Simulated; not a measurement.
Consider the redistribution: `[NH2][Al]([OH])[F]` + `C[S][In]([Cl])[Cl]` → `C[S][Al]([NH2])[F]` + `[OH][In]([Cl])[Cl]`.

Isolated molecules relaxed with PBE0-D4/def2-TZVP; ΔE leaves out vibrations. CCSD(T)/CBS adds triple-zeta CCSD(T) − MP2 to the extrapolated MP2 energy (def2 sets, frozen cores). Functionals use def2-TZVPP. B3LYP here is the variant with VWN-RPA as its local correlation; programs differ in this. Elements past krypton have def2 core potentials. For In outer-core shells are correlated without core-valence functions, which leaves a few kJ/mol of doubt a bond. One conformer a species, not always the lowest.

| level | ΔE (kcal/mol) | difference from CCSD(T)/CBS |
| --- | --- | --- |
| PBE-D4 | 20.6 | -1.8 |
| r2SCAN-D4 | 22.0 | -0.4 |
| PBE0-D4 | 22.0 | -0.4 |
| ωB97X-V | 21.2 | -1.2 |
| PBE | 20.3 | -2.1 |
| r2SCAN | 21.9 | -0.5 |
| PBE0 | 21.6 | -0.8 |
| B3LYP | 22.5 | 0.1 |
| HF/def2-TZVPP | 23.7 | 1.3 |
| CCSD/def2-TZVPP | 23.0 | 0.6 |
| CCSD(T)/def2-TZVPP | 22.5 | 0.1 |
| MP2/def2-QZVPP | 23.5 | 1.1 |
| SCS-MP2/def2-QZVPP | 22.9 | 0.5 |
| HF/CBS(def2) | 23.8 | 1.4 |
| MP2/CBS(def2) | 23.4 | 1.0 |
| CCSD/CBS(def2) | 22.8 | 0.4 |
| CCSD(T)/CBS | 22.4 | 0 |

Largest T1 diagnostic among the species: 0.014.

From PBE to PBE0 (25 % exact exchange), in def2-TZVPP and without D4, ΔE moves by +1.3 kcal/mol.

CCSD(T)/CBS has its own doubt, a few kJ/mol and more with outer-core shells, so smaller differences from it don't rank the levels.

Wall-clock times of runs on species here (5 to 10 atoms): PBE-D4/def2-TZVPP single point (4 runs), 1.4 to 2.8 s each; r2SCAN-D4/def2-TZVPP single point (4 runs), 2.4 to 6.5 s each; PBE0-D4/def2-TZVP relaxation (4 runs), 15 to 99 s each; PBE0-D4/def2-TZVP vibrational analysis (3 runs), 96 s to 2.8 min each. They ran on 2 to 4 threads of Arm Neoverse V2 (where recorded). Some hosts were shared, and the program was a development build.
